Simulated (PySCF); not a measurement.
C4H8FNSi2.
Geometry (GFN2-xTB, Å), atoms numbered from 1 in this order:
```xyz
16
C4H8FNSi2 angstrom
C      2.6911    0.0133    0.9843
C      1.8120    0.1471    0.1818
C      0.7423    0.2831   -0.7749
Si    -0.5055    1.6195   -0.1947
N     -1.4882    0.5413    0.7481
Si    -1.2971   -1.1668    0.5399
C     -0.0158   -1.0446   -0.8806
F     -0.7117   -1.0556   -2.0898
H      3.4714   -0.0919    1.6772
H      1.1780    0.5209   -1.7506
H      0.1108    2.6305    0.6621
H     -1.2384    2.2013   -1.3225
H     -2.1926    0.9047    1.3652
H     -0.7256   -1.8015    1.7287
H     -2.5209   -1.8058    0.0624
H      0.6824   -1.8866   -0.9481
```

Probes without a nucleus sit at each ring's centroid and 1 Å off its mean plane on both sides; NICS is minus the shielding there, NICSzz its component along the normal. Level: GIAO PBE0/pcSseg-1 (PySCF, non-relativistic, gas phase) on the GFN2-xTB geometry, one conformer.

Ring bond lengths (Å), with Mayer bond orders in brackets: C3–Si4 1.918 (0.82), Si4–N5 1.737 (0.97), N5–Si6 1.731 (0.98), Si6–C7 1.917 (0.85), C7–C3 1.532 (1.01).

Give the NICS values of each ring in ppm.

```csv
ring,type,NICS(0),"NICS(1), two faces","NICS(1)zz, two faces",rms pucker (Å),"centre to ring atoms, mean (Å)"
C3–Si4–N5–Si6–C7,5-membered ring with N and 2 Si; formal bonds all single,-4.1,-2.1 / -3.1,-1.6 / -2.8,0.17,1.48
```

What can be read from them?

- C3–Si4–N5–Si6–C7: mean NICS(1)zz -2.2 ppm, near zero. C3, Si4, Si6, C7 have four or more neighbours; no verdict on aromaticity is drawn.

List the ring angles and the Hirshfeld charges of the ring atoms.

- C3–Si4–N5–Si6–C7: C3 107.6° (-0.108 e), Si4 95.7° (+0.382 e), N5 119.0° (-0.332 e), Si6 95.7° (+0.367 e), C7 109.6° (-0.019 e); sum 527.6° against 540° for a flat convex ring.

The PBE0/pcSseg-1 NMR shielding run behind this (16 atoms in its input) needed 28 s on one thread of Arm Neoverse V1, with a peak memory of 0.85 GiB. The host was shared, so the time is rough.
